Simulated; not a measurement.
Input (HF/def2-TZVP):

Input:
```yaml
crystal:
  periodic: [false, false, false]
  atoms:
    - {symbol: Si, position_ang: [-0.00000000, -0.00000000, -1.03359826]}
    - {symbol: S, position_ang: [0.00000000, 0.00000000, 0.90439848]}
basis:
  gaussian:
    orbitals: def2-TZVP
hamiltonian:
  xc: {name: HF}
relax: {f_tol: 0.003, max_steps: 100}
```

Output:

```
Functional definition: HF
integrals: 0.01 GiB planned
630 factors; their error is unknown
mean field: 0.11 GiB planned
mean field evaluation 1: about -18679.0456 eV, gradient 1.8e1 eV
mean field evaluation 2: about -18679.7181 eV, gradient 1.3e1 eV
mean field evaluation 4: about -18680.2501 eV, gradient 4.0e-1 eV
mean field evaluation 8: about -18680.5076 eV, gradient 2.4e-5 eV
mean field -18680.50762474 eV, -686.4959931064 hartree, gradient 2.5e-5 eV, S^2 0.000000; 0 other end points of the search recorded, 0 dependent functions left out
the calculation of the forces begins
reference -18680.50762474 eV, -686.4959931064 hartree; 15, 15 occupied and 59, 59 virtual orbitals, 630 factors
relax step   1: F+E_penalty+E_count = -18680.50762474 eV  Δ(F+E_penalty+E_count) = +0.000e0 eV  max|allowed force component| = 9.661e-1 eV/Å  Δτ_max = 0.0000 Å  (33 SCF iters, accepted)
these checks for a lower state are left out or cut short: starts, cluster_reference, orbital_swaps, neighbouring_geometries, increment
integrals: 0.01 GiB planned
630 factors; their error is unknown
mean field: 0.11 GiB planned
mean field evaluation 16: about -18680.5197 eV, gradient 3.8e-1 eV
mean field -18680.51977714 eV, -686.4964396988 hartree, gradient 2.1e-5 eV, S^2 0.000000; 0 other end points of the search recorded, 0 dependent functions left out
the calculation of the forces begins
reference -18680.51977714 eV, -686.4964396988 hartree; 15, 15 occupied and 59, 59 virtual orbitals, 630 factors
relax step   2: F+E_penalty+E_count = -18680.51977714 eV  Δ(F+E_penalty+E_count) = -1.215e-2 eV  max|allowed force component| = 3.454e-1 eV/Å  Δτ_max = 0.0185 Å  (31 SCF iters, accepted)
these checks for a lower state are left out or cut short: starts, cluster_reference, orbital_swaps, neighbouring_geometries, increment
integrals: 0.01 GiB planned
630 factors; their error is unknown
mean field: 0.11 GiB planned
mean field -18680.52135441 eV, -686.4964976623 hartree, gradient 2.0e-5 eV, S^2 0.000000; 0 other end points of the search recorded, 0 dependent functions left out
the calculation of the forces begins
reference -18680.52135441 eV, -686.4964976623 hartree; 15, 15 occupied and 59, 59 virtual orbitals, 630 factors
relax step   3: F+E_penalty+E_count = -18680.52135441 eV  Δ(F+E_penalty+E_count) = -1.577e-3 eV  max|allowed force component| = 2.727e-3 eV/Å  Δτ_max = 0.0046 Å  (32 SCF iters, accepted)
integrals: 0.01 GiB planned
630 factors; their error is unknown
mean field: 0.11 GiB planned
mean field evaluation 32: about -18680.5214 eV, gradient 3.2e-4 eV
mean field -18680.52135441 eV, -686.4964976623 hartree, gradient 2.0e-5 eV, S^2 0.000000; 1 other end points of the search recorded, 0 dependent functions left out
the calculation of the forces begins
reference -18680.52135441 eV, -686.4964976623 hartree; 15, 15 occupied and 59, 59 virtual orbitals, 630 factors
Total energy: -18680.52135441 eV, -686.4964976623 hartree
Atom 0 at     0.000000    -0.000000    -1.019632 Å, force     0.000000     0.000000    -0.002727 eV/Å
Atom 1 at    -0.000000     0.000000     0.890433 Å, force    -0.000000    -0.000000     0.002727 eV/Å
Dipole moment:    -0.000000    -0.000000    -0.453425 e Å
```
